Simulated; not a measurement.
Polarisability of the protactinium ion Pa+, [Rn] 5f2 7s2, at imaginary frequency. Calculated with a radial shooting solver on a logarithmic mesh with Libxc functionals: non-relativistic Kohn-Sham, LB94 model potential, spin-polarised, spherical densities, point nucleus; open shells are filled with parallel spins first (spin-orbit coupling, left out, can overturn this in heavy ions); relativity is left out, which matters for an element this heavy. Response by self-consistent Sternheimer equations with the Hartree and adiabatic LDA kernel.

w (hartree),alpha1(iw) (bohr^3)
0.00266,115.0
0.0143,113.9
0.0360,108.4
0.0697,93.83
0.118,70.84
0.186,47.37
0.280,30.00
0.413,19.12
0.605,12.43
0.892,8.006
1.35,4.863
2.12,2.681
3.59,1.287
6.94,0.4781
17.5,0.1092

Static values: alpha1 = 115.0 bohr^3 (17.04 angstrom^3; uncoupled 226.8). C6 = 1613, triple-dipole C9 = 130400 atomic units. One-pole (London) frequency 4 C6 / (3 alpha1^2) = 0.163 hartree, against 0.435 for minus the highest occupied eigenvalue.

Run time: the run behind this took 2.5 s of wall time on one thread (processor not recorded).
